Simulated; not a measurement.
Results of a calculation; reference values are marked as such.
The mendelevium ion Md54+, 47 electrons, occupied as [Kr] 4d10 4f1. Level of theory: non-relativistic Kohn-Sham, PBE, spin-polarised, spherical densities, point nucleus; open shells are filled with parallel spins first (spin-orbit coupling, left out, can overturn this in heavy ions); relativity is left out, which matters for an element this heavy (a radial shooting solver on a logarithmic mesh with Libxc functionals).

Radial electron density D(r) = 4 pi r^2 rho(r):

```
   r/bohr * D(r) (the largest magnitude, 191, reaches the edge; | marks zero)
 0.001217 |  *
 0.001384 |   *
 0.001572 |    *
 0.001787 |     *
 0.002031 |      *
 0.002309 |        *
 0.002624 |          *
 0.002982 |            *
 0.003389 |               *
 0.003852 |                 *
 0.004378 |                    *
 0.004976 |                        *
 0.005656 |                           *
 0.006428 |                              *
 0.007306 |                                *
 0.008303 |                                   *
 0.009437 |                                    *
  0.01073 |                                     *
  0.01219 |                                     *
  0.01385 |                                    *
  0.01575 |                                   *
   0.0179 |                                  *
  0.02034 |                                   *
  0.02312 |                                    *
  0.02628 |                                       *
  0.02963 |                                           *
  0.03367 |                                                *
  0.03827 |                                                    *
  0.04349 |                                                      *
  0.04943 |                                                      *
  0.05618 |                                                    *
  0.06386 |                                                 *
  0.07258 |                                               *
  0.08249 |                                               *
  0.09375 |                                                 *
   0.1066 |                                                   *
   0.1211 |                                                 *
   0.1376 |                                           *
   0.1564 |                                  *
   0.1778 |                           *
   0.2021 |                       *
   0.2297 |                         *
    0.261 |                           *
   0.2967 |                         *
   0.3372 |                    *
   0.3832 |            *
   0.4356 |      *
    0.495 |  *
   0.5626 |*
   0.6395 *
   0.7268 *
    0.826 *
   0.9388 *
```

D(r) has 4 maxima, at r = 0.0113, 0.0464, 0.108, 0.267 bohr, and minima at 0.0189, 0.0768, 0.205 bohr, inside which lie 1.90, 11.71, 29.47 electrons.

Time and hardware: the calculation behind this took 0.18 s (wall time) on one thread (processor not recorded).
